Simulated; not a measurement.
Breaking the Be1–Br3 bond in BeBrCl (SMILES [Cl][Be][Br]) (multiplicity 1 held, fragments rigid). Energies count from the point at 1.957 Å.
Geometry at that point (charge 0, multiplicity 1):
```csv
atom,x (Å),y (Å),z (Å)
Be,0.0000,0.0000,-0.6760
Cl,0.0000,0.0000,-2.4787
Br,0.0000,0.0000,1.2812
```

R- and RO- levels are restricted; in cc, def2 and unpolarised 6-31G sets they are followed outwards from rest. Active spaces are followed from a long bond inwards. Curves can end on different states.

Cores are frozen in the correlated methods. Filled d and f shells under p-block atoms count as core.

Programs: an electronic-structure code. Values without a source in brackets are computed.

R-PBE/def2-TZVPPD gives 122.24 kcal/mol for the energy at R = 6.263 Å.

Problem. Where do these levels fall relative to PBE: R-r2SCAN/def2-TZVPPD, R-wB97X-V/def2-TZVPPD, R-MP2/def2-TZVPPD, R-CCSD(T)/def2-TZVPPD, SC-NEVPT2 on CASSCF(6,4)/def2-TZVPPD, FIC-MRCISD+Q on CASSCF(6,4)/def2-TZVPPD.

Solution. R-r2SCAN/def2-TZVPPD 8.97; R-wB97X-V/def2-TZVPPD 38.06; R-MP2/def2-TZVPPD 12.83; R-CCSD(T)/def2-TZVPPD -67.21; SC-NEVPT2 on CASSCF(6,4)/def2-TZVPPD -10.02; FIC-MRCISD+Q on CASSCF(6,4)/def2-TZVPPD -12.41 kcal/mol. 3 of 6 lie above PBE; the widest gap is to R-CCSD(T)/def2-TZVPPD. That value, far below both multireference levels, is a failure of restricted coupled cluster, whose curve turns over as the bond breaks, and not the bond's true energy.

Doubts at one or more of the structures used: a restricted determinant that unrestricted orbitals would lower (R-PBE/def2-TZVPPD, R-r2SCAN/def2-TZVPPD, R-wB97X-V/def2-TZVPPD, R-MP2/def2-TZVPPD, R-CCSD(T)/def2-TZVPPD); other coupled-cluster roots lie near (R-CCSD(T)/def2-TZVPPD); T1 above 0.05 (R-CCSD(T)/def2-TZVPPD); active orbitals that take no part (SC-NEVPT2 on CASSCF(6,4)/def2-TZVPPD, FIC-MRCISD+Q on CASSCF(6,4)/def2-TZVPPD).
